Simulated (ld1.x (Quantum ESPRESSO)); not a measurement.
## Building the PAW potential for sulfur (S) (PW91, non-relativistic).

ld1.x (Quantum ESPRESSO) 7.5 was run on this input:

```
&input
   title='S', zed=16., rel=0, dft='PW91', iswitch=3,
   config='[Ne] 3s2 3p3.5 3d-2',
   nld=3, rlderiv=0.95, eminld=-18.0, emaxld=5.0, deld=0.04
 /
 &inputp
   pseudotype=3, lpaw=.true., tm=.true., lloc=-2, rcloc=0.70,
   nlcc=.true., new_core_ps=.true.,
   which_augfun='PSQ', rmatch_augfun_nc=.true.,
   file_pseudopw='S.UPF', file_wfcaegen='ae.wfc', file_wfcncgen='nc.wfc', file_beta='beta', file_chi='chi', file_wfcusgen='us.wfc'
 /
5
2S  1  0   2.00   0.00  0.65  0.80  0.0
3S  2  0   2.00   0.00  0.65  0.80  0.0
2P  2  1   6.00   0.00  0.65  0.75  0.0
3P  3  1   3.50   0.00  0.65  0.75  0.0
3D  3  2  -2.00  -0.20  0.65  0.85  0.0
 &test
   configts(1)='2s2 2p6 3s2 3p3.5'
 /
```

Command:

```bash
ld1.x < S.in > S.out
```

The program printed (shortened: banner, matrices, multipoles, cross overlaps and the repeated all-electron block are left out):

```
Program LD1 v.7.5

     !!!!!!!!!!!!!!!!!!! WARNING !!!!!!!!!!!!!!!!!!!!!!!
     Message from routine ld1_readin:
     US requires at least two energies per channel 3D
     !!!!!!!!!!!!!!!!!!!!!!!!!!!!!!!!!!!!!!!!!!!!!!!!!!!
     --------------------------- All-electron run ----------------------------

     S

     atomic number is 16.00
     dft =PW91   lsd =0 sic =0 latt =0  beta=0.20 tr2=1.0E-14
     Exchange-correlation= PW91
                           (   1   4   2   2   0   0   0)
     mesh =1151 r(mesh) =  99.72449 a.u. xmin = -7.00 dx = 0.01250
     1 Ry =  13.60569312 eV

     n l     nl                  e(Ry)          e(Ha)          e(eV)
     1 0     1S 1( 2.00)      -176.7037       -88.3518     -2404.1759
     2 0     2S 1( 2.00)       -15.8813        -7.9407      -216.0764
     2 1     2P 1( 6.00)       -11.9267        -5.9633      -162.2710
     3 0     3S 1( 2.00)        -1.6299        -0.8150       -22.1761
     3 1     3P 1( 3.50)        -0.8649        -0.4325       -11.7679

     final scf error:  9.5E-15 reached in  26 iterations

     Etot =    -795.808383 Ry,    -397.904192 Ha,  -10827.524646 eV

     Ekin =     794.765437 Ry,     397.382719 Ha,   10813.334646 eV
     Encl =   -1887.399902 Ry,    -943.699951 Ha,  -25679.383873 eV
     Eh   =     347.616110 Ry,     173.808055 Ha,    4729.558115 eV
     Exc  =     -50.790028 Ry,     -25.395014 Ha,    -691.033534 eV

     normalization and overlap integrals

     s(1S/1S) =  1.000000  <r> =   0.0973  <r2> =    0.0127  r(max) =   0.0641
     s(2S/2S) =  1.000000  <r> =   0.4811  <r2> =    0.2754  r(max) =   0.3877
     s(2P/2P) =  1.000000  <r> =   0.4430  <r2> =    0.2453  r(max) =   0.3254
     s(3S/3S) =  1.000000  <r> =   1.6702  <r2> =    3.2341  r(max) =   1.4048
     s(3P/3P) =  1.000000  <r> =   1.9745  <r2> =    4.6418  r(max) =   1.5721

     ------------------------ End of All-electron run ------------------------

     --------------------- Generating PAW atomic setup --------------------

      Generating local potential from pseudized AE potential:
      Matching radius rcloc =   0.7000
      Enforcing V''(0)=0 (lloc=-2)

      Local pseudo, rcloc= 0.706 Estimated cut-off energy=    60.00 Ry

      Computing core charge for nlcc:

       r > 0.13 : true rho core
      Core charge pseudized with two Bessel functions
      Integrated core pseudo-charge :   1.66
      Wfc-us  2S rcutus= 0.800  Estimated cut-off energy=    82.34 Ry
      Wfc-us  3S rcutus= 0.800  Estimated cut-off energy=   171.45 Ry
      Wfc-us  2P rcutus= 0.743  Estimated cut-off energy=   149.17 Ry
      Wfc-us  3P rcutus= 0.743  Estimated cut-off energy=   284.85 Ry
      Wfc-us  3D rcutus= 0.841  Estimated cut-off energy=   148.41 Ry

     Required augmentation: PSQ   radius:    0.850000

     Q pseudized with Bessel functions
     Expected ecutrho=     878.1528 due to l1=  2   l2=  2

     Estimated PAW energy = -322.990994 Ryd

     ------------------- End of pseudopotential generation -------------------

     Computing logarithmic derivative in   0.94760
     Computing logarithmic derivative in   0.94760
     Computing the partial wave expansion
     R is outside the sphere for l=    0 j= 0.00
     R is outside the sphere for l=    0 j= 0.00
     R is outside the sphere for l=    1 j= 0.00
     R is outside the sphere for l=    1 j= 0.00
     R is outside the sphere for l=    2 j= 0.00

     ---------------------- Testing the pseudopotential ----------------------

     S

     atomic number is 16.00   valence charge is 14.00
     dft = SLA  PW   GGX  GGC   lsd =0 sic =0 latt =0  beta=0.20 tr2=1.0E-14
     mesh =1151 r(mesh) =  99.72449 xmin = -7.00 dx = 0.01250

     n l     nl             e AE (Ry)        e PS (Ry)    De AE-PS (Ry)
     1 0     2S   1( 2.00)      -15.88132      -15.88132       -0.00000
     2 1     2P   1( 6.00)      -11.92670      -11.92670       -0.00000
     2 0     3S   1( 2.00)       -1.62991       -1.62991       -0.00000
     3 1     3P   1( 3.50)       -0.86492       -0.86492       -0.00000

     eps = 7.8E-17  iter =  3

     Etot =    -795.808383 Ry,    -397.904192 Ha,  -10827.524646 eV
     Etotps =  -322.990994 Ry,    -161.495497 Ha,   -4394.516352 eV

     Ekin =     310.599632 Ry,     155.299816 Ha,    4225.923282 eV
     Encl =    -785.028003 Ry,    -392.514002 Ha,  -10680.850105 eV
     Ehrt =     202.227405 Ry,     101.113702 Ha,    2751.444008 eV
     Ecxc =     -50.790028 Ry,     -25.395014 Ha,    -691.033537 eV
     (Ecc =     -13.154297 Ry,      -6.577149 Ha,    -178.973335 eV)

     ---------------------- End of pseudopotential test ----------------------
```

Generation and configuration tests took about 1.2 s on one core of a shared server CPU.

Transferability test of the new file with ld1.x, input:

```
&input
   title='S', zed=16., rel=0, dft='PW91', iswitch=2,
   config='[Ne] 3s2 3p3.5 3d-2'
 /
 &test
   file_pseudo='S.UPF', nconf=8,
   configts(1)='2s2 2p6 3s2 3p3.5',
   configts(2)='2s2 2p6 3s2 3p4',
   configts(3)='2s2 2p6 3s2 3p3',
   configts(4)='2s2 2p6 3s2 3p2',
   configts(5)='2s1 2p6 3s2 3p4',
   configts(6)='2s2 2p6 3s0 3p6',
   configts(7)='2s2 2p6 3s2 3p1',
   configts(8)='2s2 2p6 3s2 3p4.3'
 /
```

```bash
ld1.x < S.test.in > S.test.out
```

Pseudopotential blocks of its output, shortened (energy terms left out; the distinct warnings before each block abridged to one line each):

```
     ---------------------- Testing the pseudopotential ----------------------

     n l     nl             e AE (Ry)        e PS (Ry)    De AE-PS (Ry)
     1 0     2S   1( 2.00)      -15.88132      -15.88132       -0.00000
     2 1     2P   1( 6.00)      -11.92670      -11.92670       -0.00000
     2 0     3S   1( 2.00)       -1.62991       -1.62991       -0.00000
     3 1     3P   1( 3.50)       -0.86492       -0.86492       -0.00000

     eps = 6.3E-17  iter =  3

     Etot =    -795.808383 Ry,    -397.904192 Ha,  -10827.524646 eV
     Etotps =  -322.990994 Ry,    -161.495497 Ha,   -4394.516352 eV

     ---------------------- End of pseudopotential test ----------------------

          Warning: n=2, l=1 expected 0 nodes, found 1
     ---------------------- Testing the pseudopotential ----------------------

     n l     nl             e AE (Ry)        e PS (Ry)    De AE-PS (Ry)
     1 0     2S   1( 2.00)      -15.47194      -15.47192       -0.00002
     2 1     2P   1( 6.00)      -11.51654      -11.51650       -0.00003
     2 0     3S   1( 2.00)       -1.26348       -1.26348        0.00000
     3 1     3P   1( 4.00)       -0.51949       -0.51949       -0.00000

     eps = 6.3E-15  iter =  8

     Etot =    -796.153170 Ry,    -398.076585 Ha,  -10832.215706 eV
     Etotps =  -323.335778 Ry,    -161.667889 Ha,   -4399.207378 eV
     dEtot_ae =      -0.344787 Ry
     dEtot_ps =      -0.344784 Ry,   Delta E=      -0.000003 Ry

     ---------------------- End of pseudopotential test ----------------------

          ---------------------- Testing the pseudopotential ----------------------

     n l     nl             e AE (Ry)        e PS (Ry)    De AE-PS (Ry)
     1 0     2S   1( 2.00)      -16.33568      -16.33570        0.00003
     2 1     2P   1( 6.00)      -12.38225      -12.38230        0.00005
     2 0     3S   1( 2.00)       -2.02576       -2.02576       -0.00000
     3 1     3P   1( 3.00)       -1.23952       -1.23953        0.00000

     eps = 8.3E-16  iter =  9

     Etot =    -795.283397 Ry,    -397.641698 Ha,  -10820.381845 eV
     Etotps =  -322.466008 Ry,    -161.233004 Ha,   -4387.373548 eV
     dEtot_ae =       0.524986 Ry
     dEtot_ps =       0.524986 Ry,   Delta E=      -0.000000 Ry

     ---------------------- End of pseudopotential test ----------------------

          BEWARE! Errors in PS-KS equations
     Warning: n=1, l=0 expected 0 nodes, found 1
     Warning: n=2, l=0 expected 1 nodes, found 2
     Warning: n=3, l=1 expected 1 nodes, found 2
     ---------------------- Testing the pseudopotential ----------------------

     n l     nl             e AE (Ry)        e PS (Ry)    De AE-PS (Ry)
     1 0     2S   1( 2.00)      -17.36409      -21.89433        4.53024  !
     2 1     2P   1( 6.00)      -13.41449      -13.41449        0.00000
     2 0     3S   1( 2.00)       -2.89012       -2.89021        0.00008
     3 1     3P   1( 2.00)       -2.06219       -2.06231        0.00012

     eps = 5.8E-26  iter =  6

     Etot =    -793.640100 Ry,    -396.820050 Ha,  -10798.023655 eV
     Etotps =  -153.336887 Ry,     -76.668443 Ha,   -2086.254627 eV
     dEtot_ae =       2.168283 Ry
     dEtot_ps =     169.654108 Ry,   Delta E=    -167.485825 Ry

     ---------------------- End of pseudopotential test ----------------------

          ---------------------- Testing the pseudopotential ----------------------

     n l     nl             e AE (Ry)        e PS (Ry)    De AE-PS (Ry)
     1 0     2S   1( 1.00)      -17.80379      -17.80317       -0.00062
     2 1     2P   1( 6.00)      -13.94640      -13.94644        0.00004
     2 0     3S   1( 2.00)       -2.25116       -2.25116       -0.00000
     3 1     3P   1( 4.00)       -1.41286       -1.41288        0.00002

     eps = 9.4E-15  iter = 18

     Etot =    -779.535656 Ry,    -389.767828 Ha,  -10606.122908 eV
     Etotps =  -306.718413 Ry,    -153.359207 Ha,   -4173.116609 eV
     dEtot_ae =      16.272728 Ry
     dEtot_ps =      16.272581 Ry,   Delta E=       0.000147 Ry

     ---------------------- End of pseudopotential test ----------------------

          ---------------------- Testing the pseudopotential ----------------------

     n l     nl             e AE (Ry)        e PS (Ry)    De AE-PS (Ry)
     1 0     2S   1( 2.00)      -15.67287      -15.67256       -0.00031
     2 1     2P   1( 6.00)      -11.71523      -11.71478       -0.00044
     2 0     3S   1( 0.00)       -1.35744       -1.35743       -0.00001
     3 1     3P   1( 6.00)       -0.59662       -0.59661       -0.00001

     eps = 8.7E-16  iter = 11

     Etot =    -794.647774 Ry,    -397.323887 Ha,  -10811.733759 eV
     Etotps =  -321.830389 Ry,    -160.915194 Ha,   -4378.725507 eV
     dEtot_ae =       1.160609 Ry
     dEtot_ps =       1.160606 Ry,   Delta E=       0.000003 Ry

     ---------------------- End of pseudopotential test ----------------------

          BEWARE! Errors in PS-KS equations
     ---------------------- Testing the pseudopotential ----------------------

     n l     nl             e AE (Ry)        e PS (Ry)    De AE-PS (Ry)
     1 0     2S   1( 2.00)      -18.53648      -23.07912        4.54263  !
     2 1     2P   1( 6.00)      -14.59285      -14.59285        0.00000
     2 0     3S   1( 2.00)       -3.83412       -4.98562        1.15150  !
     3 1     3P   1( 1.00)       -2.96694       -2.96794        0.00100

     eps = 3.0E-24  iter =  6

     Etot =    -791.131690 Ry,    -395.565845 Ha,  -10763.895000 eV
     Etotps =  -165.810784 Ry,     -82.905392 Ha,   -2255.970645 eV
     dEtot_ae =       4.676693 Ry
     dEtot_ps =     157.180210 Ry,   Delta E=    -152.503518 Ry

     ---------------------- End of pseudopotential test ----------------------

          ---------------------- Testing the pseudopotential ----------------------

     n l     nl             e AE (Ry)        e PS (Ry)    De AE-PS (Ry)
     1 0     2S   1( 2.00)      -15.25055      -15.25053       -0.00002
     2 1     2P   1( 6.00)      -11.29487      -11.29482       -0.00004
     2 0     3S   1( 2.00)       -1.06042       -1.06042        0.00000
     3 1     3P   1( 4.30)       -0.32861       -0.32861       -0.00000

     eps = 9.0E-15  iter = 10

     Etot =    -796.280047 Ry,    -398.140023 Ha,  -10833.941956 eV
     Etotps =  -323.462659 Ry,    -161.731329 Ha,   -4400.933671 eV
     dEtot_ae =      -0.471664 Ry
     dEtot_ps =      -0.471664 Ry,   Delta E=       0.000001 Ry

     ---------------------- End of pseudopotential test ----------------------
```
